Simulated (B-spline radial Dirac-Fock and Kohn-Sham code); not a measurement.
**Electron momentum distribution of At⁶²⁺: Compton profiles**

System: the At⁶²⁺ ion, [Ar] 3d5.

Calculated with a B-spline atomic structure program, using the impulse approximation on Dirac-Fock orbitals of the configuration average with a finite nucleus. pz is in atomic units of momentum; subshell profiles are per electron, for a selection of subshells; open shells are spread over both j values by their weights.

| pz | J total | J 2p1/2 | J 2p3/2 | J 3p3/2 | J 3d5/2 |
| --- | --- | --- | --- | --- | --- |
| 0 | 0.6488 | 0.0144 | 0.0165 | 0.0389 | 0.0258 |
| 0.87 | 0.6469 | 0.0144 | 0.0165 | 0.0389 | 0.0258 |
| 1.2 | 0.6452 | 0.0144 | 0.0165 | 0.0389 | 0.0258 |
| 1.6 | 0.6424 | 0.0144 | 0.0165 | 0.0389 | 0.0258 |
| 2.2 | 0.6367 | 0.0144 | 0.0165 | 0.0389 | 0.0258 |
| 3 | 0.6263 | 0.0144 | 0.0165 | 0.0386 | 0.0258 |
| 4.1 | 0.6069 | 0.0144 | 0.0165 | 0.0380 | 0.0257 |
| 5.6 | 0.5717 | 0.0143 | 0.0165 | 0.0360 | 0.0256 |
| 7.6 | 0.5122 | 0.0143 | 0.0163 | 0.0312 | 0.0252 |
| 10 | 0.4313 | 0.0141 | 0.0160 | 0.0232 | 0.0238 |
| 14 | 0.3055 | 0.0134 | 0.0150 | 0.0105 | 0.0191 |
| 19 | 0.1971 | 0.0120 | 0.0128 | 0.00321 | 0.0116 |
| 26 | 0.1149 | 0.00923 | 0.00903 | 0.00191 | 0.00447 |
| 36 | 0.05823 | 0.00546 | 0.00461 | 0.00154 | 0.000979 |

J(0) = 0.6488. The 3p3/2 subshell gives the largest part, 24 %.

Mean momentum ⟨p⟩ by subshell (a.u.): 1s1/2 96.3, 2s1/2 34.6, 2p1/2 45.1, 2p3/2 37.9, 3s1/2 18.3, 3p1/2 21.7, 3p3/2 19.6, 3d3/2 23.4, 3d5/2 22.7.
